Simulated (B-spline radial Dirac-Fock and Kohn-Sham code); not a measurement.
# Auger decay of the 3p3/2 hole in Am

System: atomic americium, [Rn] 5f9 (an excited configuration).

Input file task.json (cfg lists n, l and occupation; rrms is the nuclear radius in fm):

```json
{"items": [{
  "Z": 95,
  "q": 0,
  "cfg": [[1, 0, 2], [2, 0, 2], [2, 1, 6], [3, 0, 2], [3, 1, 6], [3, 2, 10], [4, 0, 2], [4, 1, 6], [4, 2, 10], [4, 3, 14], [5, 0, 2], [5, 1, 6], [5, 2, 10], [5, 3, 9], [6, 0, 2], [6, 1, 6]],
  "A": 243,
  "rrms": 5.9048,
  "do": ["binding", "quiet", "decay"],
  "holes": ["K", "L1", "L2", "L3", "M1", "M2", "M3", "M4", "M5", "N1", "N2", "N3", "N4", "N5", "N6", "N7"]
}]}
```

Launch: `python xray_run.py task.json out`

Level of theory: a relativistic independent-particle model: LDA orbitals of the hole state, radiative multipoles to third order, Auger rates from the Coulomb interaction with a continuum orbital, Dirac-Fock energies; an atomic code on a B-spline grid. Kinetic energies are configuration averages from the vacuum level; the two-hole energies are estimated from single-hole states.

| transition | kinetic energy (eV) | width (meV) | share (%) |
| --- | --- | --- | --- |
| M3-M4N6 | 120.4 | 164 | 1.5 |
| M3-M4N7 | 131.9 | 242 | 2.2 |
| M3-M5N6 | 322.8 | 2810 | 25.1 |
| M3-M5N7 | 338.3 | 3410 | 30.5 |
| M3-M4O3 | 371.5 | 139 | 1.2 |
| M3-M5O1 | 433.9 | 314 | 2.8 |
| M3-M5O2 | 507.1 | 336 | 3.0 |
| M3-M5O3 | 576.3 | 334 | 3.0 |
| M3-M5O4 | 686.0 | 111 | 1.0 |
| M3-M5O5 | 696.6 | 165 | 1.5 |
| M3-M5P1 | 758.1 | 57.5 | 0.5 |
| M3-M5O6 | 809.2 | 99.2 | 0.9 |
| M3-M5O7 | 811.1 | 109 | 1.0 |
| M3-N1N3 | 1895.4 | 85.4 | 0.8 |
| M3-N2N3 | 2069.2 | 110 | 1.0 |
| M3-N3N3 | 2348.1 | 136 | 1.2 |
| M3-N3N4 | 2631.3 | 206 | 1.8 |
| M3-N3N5 | 2685.2 | 265 | 2.4 |
| M3-N2N7 | 2788.3 | 71.4 | 0.6 |
| M3-N3N6 | 3055.5 | 204 | 1.8 |
| M3-N3N7 | 3069.7 | 232 | 2.1 |
| M3-N4N7 | 3351.3 | 65.5 | 0.6 |
| M3-N6N7 | 3775.6 | 245 | 2.2 |
| M3-N7N7 | 3789.8 | 97.6 | 0.9 |

Coster-Kronig rates are the weakest part of this model and often come out 1.5 to 2.5 times too large. The listed channels hold 89 % of the non-radiative rate. Summed by principal shells, of 11.2 eV in all: MMN 59.2 %, MNN 18.0 %, MMO 15.9 %, MNO 4.5 %, MMP 1.6 %, MNP 0.4 %.

Values without a named source are computed, but for edge energies of neutral atoms, which are taken from tables.
